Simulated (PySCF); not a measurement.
Several molecules and their computed UV-vis stick spectra, shuffled. Theory: TDDFT CAM-B3LYP/def2-SVPD, vertical, gas phase, core orbitals frozen in the response, def2 core potentials past Kr (PySCF). Geometries: PBE0-D3(BJ)/def2-SVP; one conformer of each isolated species. Triplets are in the Tamm–Dancoff approximation. Atoms past krypton carry core potentials; spin–orbit coupling is left out.

A. `[H][In]([H])([H])<-[NH](C)C`
B. `CC(C)CCl`
C. `C[O][Ti]([CH3])([CH3])[CH3]`
D. `S=P1(P)N(C=CN1C)C`

Lowest singlet levels (six at most, fewer where fewer were computed) with oscillator strengths:

1. 202 nm (f 0.012); 199 nm (f 0.017); 178 nm (f 0.123); 177 nm (f 0.143); 175 nm (f 0.049); 167 nm (f 0.028); T1 5.71 eV
2. 320 nm (f 0.000); 308 nm (f 0.002 summed over 2 states); 287 nm (f 0.002); 260 nm (f 0.007 summed over 2 states); 245 nm (f 0.010 summed over 2 states); 223 nm (f 0.000); T1 3.62 eV
3. 168 nm (f 0.003); 166 nm (f 0.005); 151 nm (f 0.015); 150 nm (f 0.028); 138 nm (f 0.006); 138 nm (f 0.045)
4. 285 nm (f 0.020); 276 nm (f 0.050); 242 nm (f 0.028); 238 nm (f 0.003); 236 nm (f 0.112); 228 nm (f 0.058); T1 3.30 eV

Question: Which spectrum belongs to which structure?

Answer: 1 = A, 2 = C, 3 = B, 4 = D.
- A: S1 at 6.15 eV, HOMO→LUMO (69%), HOMO→LUMO+1 (20%); Löwdin shares by element: HOMO (one of a set within 0.03 eV) hydrogen 52% or more, indium 40%; LUMO indium 36%, carbon 18%, hydrogen 11% or more (atoms not listed hold the other 35%); HOMO -8.64 and LUMO 0.54 eV; point group Cs.
- B: S1 at 7.40 eV, HOMO→LUMO+1 (38%), HOMO→LUMO (37%), HOMO→LUMO+4 (10%); Löwdin shares by element: HOMO (one of a set within 0.03 eV) chlorine 74%, carbon 13% or more, hydrogen 5% or more; LUMO carbon 29% or more, chlorine 17%, hydrogen 8% or more (atoms not listed hold the other 47%); HOMO -9.76 and LUMO 1.18 eV.
- C: S1 at 3.88 eV, HOMO-1/HOMO→LUMO/LUMO+1 (≥94%); for S1 the Löwdin share of titanium is 32% in HOMO-1 and 78% in LUMO; HOMO -8.81 and LUMO 0.01 eV.
- D: S1 at 4.35 eV, HOMO→LUMO+1 (96%); Löwdin shares by element: HOMO carbon 37% or more, nitrogen 36% (atoms not listed hold the other 28%); LUMO phosphorus 55%, sulfur 18%, hydrogen 5% or more (atoms not listed hold the other 22%); HOMO -6.64 and LUMO 0.60 eV.

A slash joins orbitals within 0.01 eV of each other, whose weights are summed (≥ marks a lower bound).


Run times: 4 timed runs behind this (TDDFT CAM-B3LYP/def2-SVPD; inputs of 14 to 19 atoms) took 46 s to 6.6 min of wall time each, on one thread of various Arm Neoverse and Intel Xeon processors. The hosts were shared, so the times are rough.
